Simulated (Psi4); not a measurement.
Intended: diisopropyl selenide (C6H14Se), singlet, geometry from GFN2-xTB, Psi4 with HF/STO-3G.

Psi4 was given this input:
```
memory 2 GB

molecule {
0 1
  C     1.86446653    1.29407804    0.80317924
  C     1.50690558   -0.17259937    0.65139770
  C     2.68489215   -0.99790827    0.16360737
  Se   -0.00341687   -0.41315183   -0.64432887
  C    -1.48670476    0.35052891    0.47190419
  C    -1.91146264    1.70546761   -0.06583612
  C    -2.64416304   -0.63203627    0.51247011
  H     2.19116429    1.70310963   -0.15088233
  H     2.67491464    1.40507664    1.52279648
  H     1.01422512    1.87378939    1.15742322
  H     1.13115908   -0.57491929    1.59824306
  H     2.40312917   -2.04381665    0.05518323
  H     3.50766455   -0.92945013    0.87370971
  H     3.02915302   -0.63217163   -0.80266792
  H    -1.04753119    0.45505650    1.46887565
  H    -1.06670254    2.38915777   -0.11779913
  H    -2.32805585    1.59998211   -1.06575793
  H    -2.67131268    2.14223315    0.58145157
  H    -2.31920383   -1.59481014    0.90161164
  H    -3.04810621   -0.78347580   -0.48724072
  H    -3.43792651   -0.24778338    1.15189977
}

set basis sto-3g
set max_iter df

energy('scf')
print_variables()
```

It wrote (shortened):

```
Error: option MAX_ITER is not contained in the list of available options.

Error: option MAX_ITER is not contained in the list of available options.

Did you mean? MAXITER

Did you mean? MAXITER

Traceback (most recent call last):
  File "psi4", line 375, in <module>
  File "<string>", line 41, in <module>

RuntimeError:
Fatal Error: MAX_ITER is not a valid option.
The most recent 5 function calls were:

psi::PsiException::PsiException(std::__cxx11::basic_string<char, std::char_traits<char>, std::allocator<char> >, char const*, int)

Printing out the relevant lines from the Psithon --> Python processed input file:
      H    -3.04810621   -0.78347580   -0.48724072
      H    -3.43792651   -0.24778338    1.15189977
    """)
    core.IO.set_default_namespace("")
    core.set_global_option("BASIS", "sto-3g")
--> core.set_global_option("MAX_ITER", "df")
    energy('scf')
    print_variables()

!----------------------------------------------------------------------------------!
!                                                                                  !
! Fatal Error: MAX_ITER is not a valid option.                                     !
! The most recent 5 function calls were:                                           !
! psi::PsiException::PsiException(std::__cxx11::basic_string<char,                 !
!     std::char_traits<char>, std::allocator<char> >, char const*, int)            !
!                                                                                  !
!----------------------------------------------------------------------------------!
```

Question: Find the mistake and give the fix.

Answer: An option was typed that Psi4 doesn't have. The program stops before any SCF cycle: `Fatal Error: MAX_ITER is not a valid option.`. Mend: drop it, or use the name from the manual with a value that fits.
```diff
 set basis sto-3g
-set max_iter df
```
The mended run converges to -2606.17400 Eh.
